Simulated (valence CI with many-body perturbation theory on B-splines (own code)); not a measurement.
The numbers below are computed, except where a source is named.
## Sg⁵⁶⁺: what each term of the Hamiltonian does

Method: relativistic CI+MBPT: four valence electrons over a frozen Dirac-Fock core [Kr] 4d10, radial functions for each j: 8 s, 8 p, 9 d, 9 f, 6 g, 3 h, 2 i, with the one-electron correlation potential Σ1, the two-electron term Σ2, the three-electron term Σ3, Breit, model QED; selected CI, second order for the rest, scaled by the run's own slope (own B-spline code, finite nucleus).

No measured spectrum was set against this ion. As an estimate, large intervals hold to a few tenths of a per cent, small ones and those within an open d or f shell to about a per cent. Core correlation moves these levels by up to 14000 cm⁻¹, and in measured spectra 5 to 20 % of such shifts remained as error; rates that hang on mixing are uncertain with them. Only levels of the ground parity were solved; by the run's estimate the other parity begins above the list, which can be wrong where configurations are misplaced. The start configuration was taken from a lighter ion of the sequence.

Each rung adds one term. CI alone is the Dirac-Coulomb CI over the frozen core; QED comes last and gives the full result, which names the levels. Energies are above (4f5/2^4) J=4 on the same rung, in cm⁻¹.

Levels are named by their leading jj configuration (3d3/2^4 stands for four electrons in 3d with j = 3/2), which in mixed levels can hold well under half, so a name can repeat and another be missing. Letters in brackets count levels of one name in rising energy.

```tsv
Level	CI alone
(4f5/2^4) J=2	54568
(4f5/2^4) J=0	175815
(4f5/2^3 4f7/2) J=5 [a]	226783
(4f5/2^3 4f7/2) J=4 [a]	257789
(4f5/2^3 4f7/2) J=1 [a]	269384
(4f5/2^3 4f7/2) J=6 [a]	282176
(4f5/2^3 4f7/2) J=7	292320
(4f5/2^3 4f7/2) J=3 [a]	287122
(4f5/2^3 4f7/2) J=8	299537
(4f5/2^3 4f7/2) J=2 [a]	290936
(4f5/2^3 4f7/2) J=3 [b]	298272
(4f5/2^3 4f7/2) J=2 [b]	313307
(4f5/2^3 4f7/2) J=5 [b]	338546
(4f5/2^3 4f7/2) J=4 [b]	370917
(4f5/2^3 4f7/2) J=1 [b]	391848
(4f5/2^3 4f7/2) J=4 [c]	423133
```

(1) What do these energies become with core correlation, Breit and QED?

(2) How does the ionisation energy move along the ladder, and which term matters most?

Results:

(1) (4f5/2^4) J=2 54512 (-56); (4f5/2^4) J=0 175046 (-769); (4f5/2^3 4f7/2) J=5 [a] 224899 (-1884); (4f5/2^3 4f7/2) J=4 [a] 255857 (-1933); (4f5/2^3 4f7/2) J=1 [a] 269797 (+414); (4f5/2^3 4f7/2) J=6 [a] 274934 (-7242); (4f5/2^3 4f7/2) J=7 282223 (-10098); (4f5/2^3 4f7/2) J=3 [a] 284761 (-2361); (4f5/2^3 4f7/2) J=8 287080 (-12457); (4f5/2^3 4f7/2) J=2 [a] 288683 (-2253); (4f5/2^3 4f7/2) J=3 [b] 296167 (-2105); (4f5/2^3 4f7/2) J=2 [b] 309901 (-3405); (4f5/2^3 4f7/2) J=5 [b] 330789 (-7758); (4f5/2^3 4f7/2) J=4 [b] 363853 (-7064); (4f5/2^3 4f7/2) J=1 [b] 389620 (-2228); (4f5/2^3 4f7/2) J=4 [c] 415563 (-7570).

(2) CI alone 3343.0, + Σ1 3347.0, + Σ2 3358.6, + Σ3 3358.7, + Breit 3356.7, + QED 3357.0 eV. The largest step is Σ2, 11.7 eV.

Run time: the calculation behind this needed 4.4 min of wall time on one thread of Intel Xeon at 2.3 GHz. The host was shared with other jobs.
